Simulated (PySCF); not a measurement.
C₄H₉F₃Si₂.
Structure used (PBE0-D3(BJ)/def2-SVP), in Å, numbered top down from 1:
```
atom  x, y, z in Å
C1    -3.2602   -1.4710   -0.4179
C2    -2.6176   -0.2994   -0.4900
Si3   -0.7684   -0.1438   -0.7161
C4    -0.0147    0.7138    0.7937
Si5    1.7399    1.3344    0.6581
C6     2.8847   -0.1138    0.0865
F7     2.5369   -0.5588   -1.1365
F8     4.1730    0.2490    0.0209
F9     2.8090   -1.1662    0.9188
H10   -2.7303   -2.4265   -0.4997
H11   -4.3452   -1.5336   -0.2752
H12   -3.2127    0.6203   -0.4008
H13   -0.4641    0.6777   -1.9298
H14   -0.1903   -1.5100   -0.8762
H15   -0.6505    1.5853    1.0340
H16   -0.0907    0.0277    1.6548
H17    1.8819    2.4010   -0.3739
H18    2.2896    1.8047    1.9623
```

Lines to be assigned: C 1s: 290.18 (area 1), 290.22 (area 1), 290.57 (area 1), 297.24 (area 1) eV; F 1s: 693.50 eV; Si 1s: 1846.38 (area 1), 1846.91 (area 1) eV; Si 2p3/2: 106.58 (area 1), 107.16 (area 1) eV.

Method: delta-SCF UKS SCAN, pcX-2 on the ionised atom, pcseg-1 elsewhere, spin-free X2C (PySCF). The structure is a single PBE0-D3(BJ)/def2-SVP conformer in the gas phase; no vibrational or solvent corrections.

Question: Which silicon gives which Si 1s line?

Answer: 1846.38 eV: Si3 (SiH2 silicon); 1846.91 eV: Si5 (SiH2 silicon). The listed Si 1s values span 0.53 eV, from Si3 (bonded to 2 C and 2 H) to Si5 (bonded to 2 C and 2 H).

Question: Assign the Si 2p3/2 lines to atoms.

Answer: 106.58 eV: Si3 (SiH2 silicon); 107.16 eV: Si5 (SiH2 silicon). The listed Si 2p3/2 values span 0.58 eV, from Si3 (bonded to 2 C and 2 H) to Si5 (bonded to 2 C and 2 H). Summing the Pauling electronegativity differences to the bonded atoms, each weighted by its formal bond order, gives +1.90 for the lowest site and +1.90 for the highest; the sum is the same at every site.

Bonded neighbours of each site: C1: C (double bond) and 2 H; C2: C (double bond), H and Si; Si3: 2 C and 2 H; C4: 2 H and 2 Si; Si5: 2 C and 2 H; C6: 3 F and Si; F7/F8/F9: C.

Question: Which photon energy gives electrons from C 1s of C6 a kinetic energy of 20 eV, and what is their de Broglie wavelength?

Answer: hν = 297.24 + 20 = 317.24 eV, recoil neglected; λ = 12.264 Å/√(E/eV) = 2.74 Å.

Topologically equivalent atoms share the value of their first member; where this conformer doesn't relate them by symmetry, their own values could differ. For 2p shells one spin-free hole was relaxed; a mean-field spin–orbit operator and the ground-state splitting of the three 2p orbitals were then diagonalised within the shell. The shell's mean is (2 × 2p3/2 + 2p1/2)/3, and the degeneracies 2j + 1 give areas of 2:1. 2p1/2 minus 2p3/2 (ligand field included): Si 0.62 eV.

Cost: the PySCF run behind this (18 atoms in its input) took 5.4 min on one thread of Intel Xeon at 2.5 GHz, with a peak memory of 0.8 GiB. The host was shared with other jobs.
